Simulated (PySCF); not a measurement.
Field gradients from PBE0/pcSseg-1 densities (PySCF, non-relativistic) at GFN2-xTB geometries, isolated species, one conformer each; χzz is the principal value of largest magnitude, with Q(14N) = 0.02044 b, Q(33S) = −0.0678 b, Q(17O) = −0.0256 b. GFN2-xTB bond lengths can be off by several hundredths of an ångström, more for odd bonds, and the gradients follow them. The basis is small and wasn't made for field gradients, so the couplings can be 20 % off.

Question: These 14N couplings (χzz in MHz, η) are listed in rising order: (-6.255, 0.14); (-5.469, 0.49); (-5.192, 0.03); (-4.992, 0.42); (-4.701, 0.04); (-2.687, 0.37). Assign them to: N8 (imine nitrogen) in `[H]/[N:8]=[CH:7]/[CH2:6][CH2:5][O:4][SiH2:3][C:2]#[N:1]`; N7 (pyrrole-type nitrogen) in `[CH3:1][O:2][C:3](=[O:4])[c:5]1[cH:6][n:7]([CH3:8])[n:9][n:10]1`; the nitrile nitrogen of `N#C[C@@H]1CC[C@H]1SC(F)(F)F`; N6 (pyridine-type nitrogen) in `[CH3:1][CH2:2][c:3]1[cH:4][cH:5][n:6][n:7][c:8]1[S:9][CH3:10]`; N4 (pyridine-type nitrogen) in `[CH3:1][CH2:2][c:3]1[n:4][cH:5][c:6]([CH3:7])[n:8][n:9]1`; N8 (pyridine-type nitrogen) in `[CH2:1]=[CH:2][n:3]1[cH:4][c:5]([CH2:6][CH3:7])[n:8][n:9]1`.

Answer: -6.255 MHz, η 0.14: N6 (pyridine-type nitrogen) in `[CH3:1][CH2:2][c:3]1[cH:4][cH:5][n:6][n:7][c:8]1[S:9][CH3:10]`; -5.469 MHz, η 0.49: N4 (pyridine-type nitrogen) in `[CH3:1][CH2:2][c:3]1[n:4][cH:5][c:6]([CH3:7])[n:8][n:9]1`; -5.192 MHz, η 0.03: N8 (pyridine-type nitrogen) in `[CH2:1]=[CH:2][n:3]1[cH:4][c:5]([CH2:6][CH3:7])[n:8][n:9]1`; -4.992 MHz, η 0.42: N8 (imine nitrogen) in `[H]/[N:8]=[CH:7]/[CH2:6][CH2:5][O:4][SiH2:3][C:2]#[N:1]`; -4.701 MHz, η 0.04: the nitrile nitrogen of `N#C[C@@H]1CC[C@H]1SC(F)(F)F`; -2.687 MHz, η 0.37: N7 (pyrrole-type nitrogen) in `[CH3:1][O:2][C:3](=[O:4])[c:5]1[cH:6][n:7]([CH3:8])[n:9][n:10]1`.

Question: These 33S couplings (χzz in MHz, η) are listed in rising order: (-32.69, 0.32); (40.05, 0.85); (41.82, 0.79); (45.11, 0.69); (50.37, 0.61). Assign them to: the sulfide sulfur of `N#C[C@@H]1CC[C@H]1SC(F)(F)F`; the sulfide sulfur of `CCc1ccnnc1SC`; the thiol sulfur of `Sc1ccc2cnccc2c1`; the ring sulfur of `CC(=O)c1ncsn1`; the thiol sulfur of `Cc1n[nH]cc1S`.

Answer: -32.69 MHz, η 0.32: the ring sulfur of `CC(=O)c1ncsn1`; 40.05 MHz, η 0.85: the sulfide sulfur of `CCc1ccnnc1SC`; 41.82 MHz, η 0.79: the thiol sulfur of `Sc1ccc2cnccc2c1`; 45.11 MHz, η 0.69: the thiol sulfur of `Cc1n[nH]cc1S`; 50.37 MHz, η 0.61: the sulfide sulfur of `N#C[C@@H]1CC[C@H]1SC(F)(F)F`.

Question: Rank these 17O sites by the size of the quadrupole coupling, smallest first.
A. The silyl ether oxygen of `[H]/N=C/CCO[SiH2]C#N`
B. O2 (ester single-bonded oxygen) in `[CH3:1][O:2][C:3](=[O:4])[c:5]1[cH:6][n:7]([CH3:8])[n:9][n:10]1`
C. The ketone oxygen of `CC(=O)c1ncsn1`

Answer: A (9.959 MHz), B (10.48 MHz), C (12.51 MHz).

All sites together:

```tsv
nucleus	site	Vzz (au)	η	χzz (MHz)
14N	N8 (imine nitrogen) in [H]/[N:8]=[CH:7]/[CH2:6][CH2:5][O:4][SiH2:3][C:2]#[N:1]	-1.040	0.42	-4.992
14N	N7 (pyrrole-type nitrogen) in [CH3:1][O:2][C:3](=[O:4])[c:5]1[cH:6][n:7]([CH3:8])[n:9][n:10]1	-0.559	0.37	-2.687
14N	the nitrile nitrogen of N#C[C@@H]1CC[C@H]1SC(F)(F)F	-0.979	0.04	-4.701
14N	N6 (pyridine-type nitrogen) in [CH3:1][CH2:2][c:3]1[cH:4][cH:5][n:6][n:7][c:8]1[S:9][CH3:10]	-1.302	0.14	-6.255
14N	N4 (pyridine-type nitrogen) in [CH3:1][CH2:2][c:3]1[n:4][cH:5][c:6]([CH3:7])[n:8][n:9]1	-1.139	0.49	-5.469
14N	N8 (pyridine-type nitrogen) in [CH2:1]=[CH:2][n:3]1[cH:4][c:5]([CH2:6][CH3:7])[n:8][n:9]1	-1.081	0.03	-5.192
33S	the sulfide sulfur of N#C[C@@H]1CC[C@H]1SC(F)(F)F	-3.162	0.61	50.37
33S	the sulfide sulfur of CCc1ccnnc1SC	-2.514	0.85	40.05
33S	the thiol sulfur of Sc1ccc2cnccc2c1	-2.625	0.79	41.82
33S	the ring sulfur of CC(=O)c1ncsn1	2.052	0.32	-32.69
33S	the thiol sulfur of Cc1n[nH]cc1S	-2.832	0.69	45.11
17O	the ketone oxygen of CC(=O)c1ncsn1	-2.079	0.51	12.51
17O	O2 (ester single-bonded oxygen) in [CH3:1][O:2][C:3](=[O:4])[c:5]1[cH:6][n:7]([CH3:8])[n:9][n:10]1	1.741	0.35	-10.48
17O	the silyl ether oxygen of [H]/N=C/CCO[SiH2]C#N	1.656	0.36	-9.959
```

Timing: 9 timed runs behind this (PBE0/pcSseg-1 NMR shielding; inputs of 12 to 20 atoms) took 20 to 61 s of wall time each (median 34 s), on one thread of various Arm Neoverse and Intel Xeon processors (where recorded). Some hosts were shared with other jobs.
